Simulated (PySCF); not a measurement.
Ga2(mu-Cl)2(H)4 (Cl₂Ga₂H₄), SMILES [GaH2][Cl].[GaH2][Cl] (of the two monomers; the molecule is their bridged dimer), neutral, multiplicity 1. Atoms are numbered in the order given.

```xyz
8

Ga     0.0000    -1.7055     0.0029
Ga     0.0000     1.7055     0.0029
Cl     1.6901     0.0000    -0.0061
H      0.0000    -2.3221    -1.4249
H      0.0000    -2.3062     1.4376
Cl    -1.6901     0.0000    -0.0061
H      0.0000     2.3221    -1.4249
H      0.0000     2.3062     1.4376
```
Charge 0, spin multiplicity 1.

The structure is a stationary point at B3LYP-D3(BJ)/def2-SVP. The isomer is the one that the SMILES or the coordinates give; other isomers of the formula were not compared.

Level of theory: PBE/def2-TZVP (PySCF).

Atomic charges (e):

```csv
atom,Mulliken,IAO,meta-Löwdin
Ga1,0.36,0.44,[?]
Ga2,0.36,0.44,[?]
Cl3,-0.27,-0.22,[?]
H4,-0.05,-0.11,[?]
H5,-0.05,-0.11,[?]
Cl6,-0.27,-0.22,[?]
H7,-0.05,-0.11,[?]
H8,-0.05,-0.11,[?]
```

**Question.** Fill in the missing entries. (Estimate from the structure and the level; the computed values follow.)

**Answer.** 
- Ga1, meta-Löwdin: 0.29
- Ga2, meta-Löwdin: 0.29
- Cl3, meta-Löwdin: -0.21
- H4, meta-Löwdin: -0.04
- H5, meta-Löwdin: -0.04
- Cl6, meta-Löwdin: -0.21
- H7, meta-Löwdin: -0.04
- H8, meta-Löwdin: -0.04
